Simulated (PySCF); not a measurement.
A species of formula C2H5ClO2Si has this rotational fingerprint, computed with PBE0-D3(BJ)/def2-SVP geometry optimisation, gas phase in PySCF 2.14.0:

* Rotational constants: A = 4222, B = 1560, C = 1263 MHz
* Dipole components: |μa| = 0.58 D, |μb| = 0.37 D, |μc| = 2.17 D
* Inertial defect: -43.54 u·Å²
* κ: -0.80

Question: Which structure is it? (One computed conformer of each.)
A. `[OH:1][Si@@H:2]1[O:3][CH2:4][C@@H:5]1[Cl:6]` with H–O1–Si2–O3 66°
B. `[CH3:1][Si@@H:2]([Cl:3])[O:4][CH:5]=[O:6]` with C1–Si2–O4–C5 68°, Si2–O4–C5–O6 -2°
C. `[OH:1][Si@@H:2]1[O:3][CH2:4][C@H:5]1[Cl:6]` with H–O1–Si2–O3 42°
D. `[OH:1][SiH2:2][O:3]/[CH:4]=[CH:5]/[Cl:6]` with H–O1–Si2–O3 -66°, O1–Si2–O3–C4 92°, Si2–O3–C4–C5 -164°

Answer: C. It is O[Si@@H]1OC[C@H]1Cl, an asymmetric top, point group C1. The candidates at the same level (rigid rotor, commonest isotopes):

```json
{"SMILES": "O[SiH2]O/C=C/Cl", "A (MHz)": "9344", "B (MHz)": "729.3", "C (MHz)": "709.6", "μa (D)": "1.12", "μb (D)": "0.87", "μc (D)": "1.06", "Δ (u·Å²)": "-34.90", "point group": "C1", "rotor": "near-prolate asymmetric top"}
{"SMILES": "O[Si@@H]1OC[C@H]1Cl", "A (MHz)": "4222", "B (MHz)": "1560", "C (MHz)": "1263", "μa (D)": "0.58", "μb (D)": "0.37", "μc (D)": "2.17", "Δ (u·Å²)": "-43.54", "point group": "C1", "rotor": "asymmetric top"}
{"SMILES": "C[Si@@H](Cl)OC=O", "A (MHz)": "4571", "B (MHz)": "1410", "C (MHz)": "1165", "μa (D)": "0.02", "μb (D)": "0.56", "μc (D)": "0.65", "Δ (u·Å²)": "-34.96", "point group": "C1", "rotor": "asymmetric top"}
{"SMILES": "O[Si@@H]1OC[C@@H]1Cl", "A (MHz)": "3352", "B (MHz)": "2099", "C (MHz)": "1481", "μa (D)": "1.01", "μb (D)": "0.81", "μc (D)": "1.02", "Δ (u·Å²)": "-50.27", "point group": "C1", "rotor": "asymmetric top"}
```

`O[Si@@H]1OC[C@@H]1Cl` has B 35 % too high; `O[SiH2]O/C=C/Cl` has A 121 % too high; `C[Si@@H](Cl)OC=O` has B 10 % too low. No structure here is proved a minimum.

Time and hardware: 4 timed runs behind this (PBE0-D3(BJ)/def2-SVP geometry optimisation; inputs of 11 atoms) took 20 s to 2.2 min of wall time each, on one thread of Intel Xeon 6975P-C or Intel Xeon Platinum 8488C. The hosts were shared, so the times are rough.
